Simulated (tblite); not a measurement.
C4H7FNSi (doublet state).
Atom-mapped SMILES: `[NH2:1][Si@@H:2]1[CH:3]=[C:4]([F:5])[CH:6][CH2:7]1` (hydrogens: H8, H9 on N1; H10 on Si2; H11 on C3; H12 on C6; H13, H14 on C7)
Bond orders are those of one Lewis drawing.

Computed with GFN2-xTB (tblite), gas phase: L-BFGS steps from a force-field or distance-geometry start until the largest atomic force falls under 0.01 eV/Å.

The end geometry, which sets the zero of energy:
```
atom  x, y, z in Å
N1      2.2708   -0.0532    0.6089
Si2     0.9481   -0.0395   -0.4995
C3     -0.2819    1.3680   -0.5280
C4     -1.5168    0.8759   -0.1562
F5     -2.6023    1.6867   -0.1069
C6     -1.6475   -0.4514    0.1684
C7     -0.4014   -1.2541    0.1099
H8      2.0877    0.0218    1.5975
H9      3.0986    0.4698    0.3760
H10     1.5319   -0.3591   -1.8024
H11    -0.1652    2.4057   -0.7860
H12    -2.5942   -0.8830    0.4497
H13    -0.1823   -1.6750    1.0935
H14    -0.5462   -2.1130   -0.5470
```

Question: These geometries come from the run, each turned onto the end geometry. Order them by energy, lowest first.
A.
```
atom  x, y, z in Å
N1      2.2345   -0.0269    0.6511
Si2     0.9578   -0.0512   -0.5111
C3     -0.2807    1.3474   -0.5840
C4     -1.4984    0.8769   -0.1358
F5     -2.5728    1.6999   -0.0492
C6     -1.6233   -0.4405    0.2298
C7     -0.4029   -1.2695    0.0721
H8      2.0113    0.0970    1.6265
H9      3.0795    0.4738    0.4316
H10     1.5884   -0.3799   -1.7879
H11    -0.1760    2.3698   -0.9007
H12    -2.5507   -0.8487    0.5976
H13    -0.1727   -1.7940    1.0011
H14    -0.5947   -2.0544   -0.6633
```
B.
```
atom  x, y, z in Å
N1      2.1954    0.0371    0.6577
Si2     0.9587   -0.1934   -0.5377
C3     -0.1547    1.2768   -0.4859
C4     -1.4126    0.8699   -0.0795
F5     -2.4090    1.7868    0.0294
C6     -1.6210   -0.4634    0.2240
C7     -0.4288   -1.3710    0.0519
H8      1.7774    0.3458    1.5227
H9      2.8202    0.7673    0.3578
H10     1.5345   -0.4682   -1.8454
H11     0.1214    2.2629   -0.7545
H12    -2.5985   -0.8410    0.5583
H13    -0.1676   -1.8735    0.9949
H14    -0.6161   -2.1364   -0.7158
```
C.
```
atom  x, y, z in Å
N1      2.2219    0.0069    0.6506
Si2     0.9598   -0.0812   -0.5310
C3     -0.2700    1.3311   -0.5838
C4     -1.4843    0.8796   -0.1084
F5     -2.5300    1.7306    0.0374
C6     -1.6248   -0.4464    0.2176
C7     -0.4123   -1.2826    0.0439
H8      1.9686    0.1585    1.6170
H9      3.0290    0.5637    0.4151
H10     1.6238   -0.5040   -1.7701
H11    -0.1369    2.3614   -0.8669
H12    -2.5587   -0.8493    0.5708
H13    -0.1847   -1.8005    0.9742
H14    -0.6023   -2.0682   -0.6885
```
D.
```
atom  x, y, z in Å
N1      2.2236   -0.0209    0.6508
Si2     0.9561   -0.0659   -0.5213
C3     -0.2716    1.3443   -0.5874
C4     -1.4870    0.8819   -0.1210
F5     -2.5550    1.7082    0.0030
C6     -1.6206   -0.4389    0.2284
C7     -0.4064   -1.2726    0.0650
H8      1.9979    0.1299    1.6217
H9      3.0439    0.5139    0.4217
H10     1.6116   -0.4460   -1.7710
H11    -0.1637    2.3684   -0.8971
H12    -2.5509   -0.8577    0.5759
H13    -0.1814   -1.8015    0.9927
H14    -0.5972   -2.0436   -0.6836
```
E.
```
atom  x, y, z in Å
N1      2.1962    0.0502    0.6529
Si2     0.9665   -0.1958   -0.5484
C3     -0.1781    1.2733   -0.5391
C4     -1.4077    0.8693   -0.0823
F5     -2.4273    1.7468    0.0532
C6     -1.6065   -0.4554    0.2099
C7     -0.4338   -1.3377    0.0452
H8      1.8214    0.3193    1.5562
H9      2.8770    0.7469    0.3831
H10     1.5569   -0.4930   -1.8521
H11     0.0525    2.3067   -0.7431
H12    -2.5520   -0.8293    0.5448
H13    -0.2119   -1.8744    0.9600
H14    -0.6539   -2.1272   -0.6623
```

Answer: A (0.004 eV), D (0.011 eV), C (0.020 eV), E (0.126 eV), B (0.241 eV).

In the order of the answer:

```
step  E above end (eV)  largest force (eV/Å)  rms force component (eV/Å)  rms distance from end (Å)  rms bond change (Å)  bond most changed (Å)
  36             0.004                  0.03                       0.010                      0.093                0.001          Si2–C7 +0.002
  25             0.011                  0.09                       0.035                      0.107                0.001          Si2–C7 -0.003
  21             0.020                  0.17                       0.050                      0.124                0.003          N1–Si2 +0.005
   5             0.126                  0.37                       0.142                      0.211                0.007          Si2–C7 -0.013
   1             0.241                  0.72                       0.254                      0.233                0.013           C6–C7 +0.025
```

The cost below is that of the whole relaxation. The run took 0.38 s of wall time on one thread, Arm Neoverse V2 (aarch64) (shared host).
